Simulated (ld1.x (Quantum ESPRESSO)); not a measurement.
Configuration tests for boron (B) (ultrasoft)

- Element: B
- Generator: ld1.x (Quantum ESPRESSO) 7.5
- Type: ultrasoft
- Functional: PBE
- Relativity: non-relativistic
- Frozen core: [He]
- Valence charge: 3
- Reference configuration: 2s2 2p1
- Partial waves: 2s (bound): rcut 0.80, rcutus 1.10 bohr; 2s channel at -0.35 Ry: rcut 0.80, rcutus 1.10 bohr; 2p (bound): rcut 1.70, rcutus 1.90 bohr; 2p channel at 0.2 Ry: rcut 1.70, rcutus 1.90 bohr; 3d channel at 0.05 Ry: rcut 1.40, rcutus 1.70 bohr; 3d channel at 1.5 Ry: rcut 1.40, rcutus 1.70 bohr
- Local potential: all-electron potential smoothed inside 1.00 bohr (lloc = -2)
- Core correction: none
- Augmentation charge: built from norm-conserving waves at rcut, not smoothed further

Energies are relative to the spin-unpolarised reference configuration 2s2 2p1; without spin polarisation the order of configurations can differ from experiment. The frozen-core shift is the all-electron ΔE with the core orbitals held at their reference shape minus the fully relaxed ΔE.

Its overlap operator is not positive definite in a basis up to 400 Ry (lowest eigenvalue d -1.59), so the file is unfit for use: the generalised eigenproblem breaks down once the basis is large enough, and its test numbers describe a broken file.

| valence configuration | charge | ΔE all-electron (eV) | error AE − PS (meV) | frozen-core shift (meV) |
| --- | --- | --- | --- | --- |
| 2s2 2p0 | +1 | 8.222 | +45 | +0.3 |
| 2s1 2p0 | +2 | 33.637 | +94 | +5.5 |
| 2s2 2p0.5 | +0.5 | 2.888 | +6.4 | 0.0 |
| 2s1 2p1 | +1 | 14.355 | +11 | +1.0 |
| 2s1 2p2 | 0 | 5.844 | +49 | +0.5 |
| 2s0 2p3 | 0 | 11.708 | +247 | +1.8 |
| 2s2 2p1.3 | -0.3 | -0.739 | +0.7 | 0.0 |

The ghost test of this file was not conclusive.

Run time: the calculation behind this needed 2.9 s of wall time on one thread (processor not recorded).
